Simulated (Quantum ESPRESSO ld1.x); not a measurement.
Question: These are the eigenvalues of the occupied orbitals of an atom or ion with whole-number occupations (eV). Method: scalar-relativistic Kohn-Sham, BLYP, spin-unpolarised, spherical densities, point nucleus; computed with ld1.x of Quantum ESPRESSO 7.5.

orbital  eigenvalue
1s          -143017
2s         -27642.4
2p         -22157.4
3s         -7165.92
3p         -5674.29
3d         -4557.32
4s         -1917.77
4p         -1433.11
4d         -1007.61
4f         -577.211
5s         -448.265
5p         -293.019
5d         -147.439
6s         -71.0346
6p         -35.2938
5f         -15.7913
7s         -10.9836

Which element is it, and in what charge state? The configuration may be excited.

Answer: Z = 100, fermium, charge +1: Fm+ in [Hg] 5f12 6p5 7s2. The list shows which subshells hold electrons but not how many an open one holds; the 1s level, -5255.8 hartree, gives Z - s = 102.5 by -(Z - s)^2/2, which with screening and relativity narrows Z to a few neighbours, and the depths of the outer levels then fix element, charge and occupations together.

Run time: the run behind this took 0.72 s on one thread (processor not recorded).
